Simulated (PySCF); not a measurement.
A side-by-side comparison of computed properties.

First species: CH₈GeSSi.
Bonds: S1–Si2, Si2–C3, C3–Ge4. Hydrogens: H5 on S1; H6, H7 on Si2; H8, H9 on C3; H10, H11, H12 on Ge4.

Second species: C₂H₆N₂Si₂.
SMILES: `C#C[SiH]1N[SiH2]N1`

Levels: CAM-B3LYP/def2-SVPD for dipole moment, HOMO energy, LUMO energy, HOMO–LUMO gap, static isotropic polarisability and electronic spatial extent ⟨r²⟩ about the centre of nuclear charge; TDDFT CAM-B3LYP/def2-SVPD for lowest singlet excitation; TDA CAM-B3LYP/def2-SVPD for lowest triplet excitation (Tamm–Dancoff); ΔSCF CAM-B3LYP/def2-SVPD for vertical ionisation energy; PBE0-D3(BJ)/def2-SVP for rotational constant A and rotational constant C. Geometries: PBE0-D3(BJ)/def2-SVP. Each structure is a single optimised conformer of the isolated species, non-relativistic unless stated; the electronic structure was computed with PySCF and density fitting.

Dipoles, sizes and rotational constants follow the conformer. The torsions of the flexible species, by atom-mapped SMILES:
- `[SH:1][SiH2:2][CH2:3][GeH3:4]`: S1–Si2–C3–Ge4 -173°, H–S1–Si2–C3 -64°

Values for the first species:

```
Dipole moment                                                     : 1.52 D
HOMO energy                                                       : -8.67 eV
LUMO energy                                                       : 0.69 eV
HOMO–LUMO gap                                                     : 9.36 eV
Lowest singlet excitation                                         : 5.96 eV
Lowest triplet excitation (Tamm–Dancoff)                          : 5.54 eV
Static isotropic polarisability                                   : 94.2 au
Vertical ionisation energy                                        : 9.54 eV
Electronic spatial extent ⟨r²⟩ about the centre of nuclear charge : 1433 bohr²
Rotational constant A                                             : 12.998 GHz
Rotational constant C                                             : 0.714 GHz
```

(1) Estimate the same properties for the second species, and the change in each.

Results:

(1) 
```
                                                         property       first     second  second less first
                                                    dipole moment      1.52 D     0.47 D            -1.05 D
                                                      HOMO energy    -8.67 eV   -8.69 eV           -0.02 eV
                                                      LUMO energy     0.69 eV    0.26 eV           -0.43 eV
                                                    HOMO–LUMO gap     9.36 eV    8.95 eV           -0.41 eV
                                        lowest singlet excitation     5.96 eV    5.68 eV           -0.28 eV
                         lowest triplet excitation (Tamm–Dancoff)     5.54 eV    4.79 eV           -0.75 eV
                                  static isotropic polarisability     94.2 au    83.4 au           -10.8 au
                                       vertical ionisation energy     9.54 eV    9.38 eV           -0.16 eV
electronic spatial extent ⟨r²⟩ about the centre of nuclear charge  1433 bohr²  918 bohr²         -515 bohr²
                                            rotational constant A  12.998 GHz  5.874 GHz         -7.124 GHz
                                            rotational constant C   0.714 GHz  1.384 GHz         +0.670 GHz
```

On the first: No computed singlet falls in the visible range (750 to 380 nm, 1.65 to 3.26 eV); S1 lies 2.70 eV above its blue end. The dipole equals about 5.1 × 10⁻³⁰ C·m (1 D = 3.33564 × 10⁻³⁰ C·m). The calculation is non-relativistic and has no spin–orbit coupling, an omission that weighs most on germanium.

On the second: The principal polarisabilities are 68.0, 74.8 and 107.5 au; their mean is the isotropic value. The dipole equals about 1.6 × 10⁻³⁰ C·m (1 D = 3.33564 × 10⁻³⁰ C·m).

Wall times with 12 atoms in the input: PBE0-D3(BJ)/def2-SVP geometry optimisation (2 runs), 46 to 86 s each; TDDFT CAM-B3LYP/def2-SVPD (2 runs), 99 s to 2 min each. They ran on one thread of Arm Neoverse N1 or Arm Neoverse V1. The times give a sense of scale, and aren't a controlled comparison. The hosts were shared, so the times are rough.
